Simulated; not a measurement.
An input meant for Ni(bpy)I2 (C₁₀H₈I₂N₂Ni) (charge 0, singlet; atoms displaced at random, 0.15 Å in each coordinate).

```yaml
crystal:
  periodic: [false, false, false]
  atoms:
    - {symbol: Ni, position_ang: [-1.539598, -1.542058, 0.335332]}
    - {symbol: N, position_ang: [0.336432, -1.821788, 0.125243]}
    - {symbol: C, position_ang: [1.209328, -2.468107, 0.051231]}
    - {symbol: C, position_ang: [2.638466, -2.492787, -0.084383]}
    - {symbol: C, position_ang: [3.020748, -0.956506, 0.154957]}
    - {symbol: C, position_ang: [2.241528, -0.134453, 0.025085]}
    - {symbol: C, position_ang: [0.701301, -0.452528, -0.085600]}
    - {symbol: C, position_ang: [-0.361378, 0.747316, -0.198710]}
    - {symbol: C, position_ang: [0.154074, 2.087328, -0.112852]}
    - {symbol: C, position_ang: [-1.158481, 3.227076, 0.193322]}
    - {symbol: C, position_ang: [-2.272802, 2.699825, 0.034059]}
    - {symbol: C, position_ang: [-2.683402, 1.162095, 0.017048]}
    - {symbol: N, position_ang: [-1.304166, 0.361029, -0.052365]}
    - {symbol: H, position_ang: [0.686779, -3.243413, 0.014917]}
    - {symbol: H, position_ang: [3.548891, -3.006183, -0.026940]}
    - {symbol: H, position_ang: [4.376662, -0.825445, -0.137179]}
    - {symbol: H, position_ang: [2.494215, 1.250902, -0.259049]}
    - {symbol: H, position_ang: [1.232275, 2.614349, 0.403909]}
    - {symbol: H, position_ang: [-0.856186, 4.322225, 0.152073]}
    - {symbol: H, position_ang: [-2.972380, 3.256284, 0.004581]}
    - {symbol: H, position_ang: [-3.508238, 0.692006, -0.392648]}
    - {symbol: I, position_ang: [-3.639764, -1.406239, -0.908371]}
    - {symbol: I, position_ang: [-1.928696, -3.673855, 0.722528]}
basis:
  gaussian: {orbitals: def2-mTZVPP, final_grid: {core_spheres: 1, valence_spheres: 1, degree: 5}}
hamiltonian: {xc: {name: PBE}}
scf: {lower_state_search: light}
output: {forces: true}
```

```sh
$ dft run in.yaml --threads 2 --pin off --events-out ev --progress --plain --max-ram 22528MiB --backend cuda --devices 0, --max-vram 18GiB
```

It prints (some lines left out):

```
Functional definition: PBE
3602 factors; their error is unknown
mean field evaluation 1: about -70567.5958 eV, gradient 1.9e2 eV
mean field evaluation 2: about -66175.0804 eV, gradient 1.1e3 eV
mean field evaluation 4: about -69848.5006 eV, gradient 4.8e2 eV
mean field evaluation 8: about -70676.2823 eV, gradient 5.0e1 eV
mean field evaluation 16: about -70685.6276 eV, gradient 1.4e-1 eV
mean field evaluation 32: about -70685.5219 eV, gradient 5.2e-4 eV
mean field -70685.52193340 eV, -2597.6450186848 hartree, gradient 2.0e-5 eV, S^2 0.000000; 4 other end points of the search recorded, 0 dependent functions left out
reference -70685.52202759 eV, -2597.6450221464 hartree; 80, 80 occupied and 303, 303 virtual orbitals, 3602 factors
Total energy: -70685.52202759 eV, -2597.6450221464 hartree
Atom 0 at    -1.539598    -1.542058     0.335332 Å, force    -2.083585     2.078219     0.891402 eV/Å
Atom 1 at     0.336432    -1.821788     0.125243 Å, force     3.650094    19.041333     1.678768 eV/Å
Atom 2 at     1.209328    -2.468107     0.051231 Å, force    19.339779     0.146699    -4.320776 eV/Å
Atom 3 at     2.638466    -2.492787    -0.084383 Å, force   -14.269397    13.006117     3.284808 eV/Å
Atom 4 at     3.020748    -0.956506     0.154957 Å, force     6.554703   -15.257751    -2.922152 eV/Å
Atom 5 at     2.241528    -0.134453     0.025085 Å, force   -17.304128     4.274004     0.774531 eV/Å
Atom 6 at     0.701301    -0.452528    -0.085600 Å, force     5.361447    -0.652710     2.552610 eV/Å
Atom 7 at    -0.361378     0.747316    -0.198710 Å, force    32.667968    11.040318     2.394867 eV/Å
Atom 8 at     0.154074     2.087328    -0.112852 Å, force   -10.493973    -7.891501     0.519096 eV/Å
Atom 9 at    -1.158481     3.227076     0.193322 Å, force    -7.167894    -9.768342    -5.017377 eV/Å
Atom 10 at    -2.272802     2.699825     0.034059 Å, force    20.893001    -7.395171    -1.522847 eV/Å
Atom 11 at    -2.683402     1.162095     0.017048 Å, force     9.471581    10.689221     0.105265 eV/Å
Atom 12 at    -1.304166     0.361029    -0.052365 Å, force   -26.742409     0.213778     0.532098 eV/Å
Atom 13 at     0.686779    -3.243413     0.014917 Å, force     0.661043    -9.625236    -0.276321 eV/Å
Atom 14 at     3.548891    -3.006183    -0.026940 Å, force    -3.092221     0.196570    -1.206220 eV/Å
Atom 15 at     4.376662    -0.825445    -0.137179 Å, force    -3.167725    -0.877787     0.474267 eV/Å
Atom 16 at     2.494215     1.250902    -0.259049 Å, force     1.838272    -2.490895    -0.376810 eV/Å
Atom 17 at     1.232275     2.614349     0.403909 Å, force    -3.345527    -2.405881    -0.433367 eV/Å
Atom 18 at    -0.856186     4.322225     0.152073 Å, force    -1.786576    -5.868222     0.526270 eV/Å
Atom 19 at    -2.972380     3.256284     0.004581 Å, force   -11.774654     6.127591     3.066212 eV/Å
Atom 20 at    -3.508238     0.692006    -0.392648 Å, force     2.187880     0.578341     0.621006 eV/Å
Atom 21 at    -3.639764    -1.406239    -0.908371 Å, force    -2.379193    -1.864693    -3.631989 eV/Å
Atom 22 at    -1.928696    -3.673855     0.722528 Å, force     0.981514    -3.294002     2.286658 eV/Å
Dipole moment:     0.440826     0.570152    -0.145409 e Å
```

In this input the integration grid is far too coarse. Self-consistency was reached. The result belongs to that input, not to the species as meant.

In the def2 sets I takes a core potential; there is no spin–orbit coupling. The restricted singlet is unstable towards broken spin symmetry in Hartree–Fock (as tested in another run); at RKS PBE/def2-mTZVPP this wasn't settled.

The calculation behind this (23 atoms in its input) took 18 s of wall time on one NVIDIA H100 GPU, with 2 threads of AMD EPYC 7R13. The host and GPU were shared with other jobs. The program was a development build.
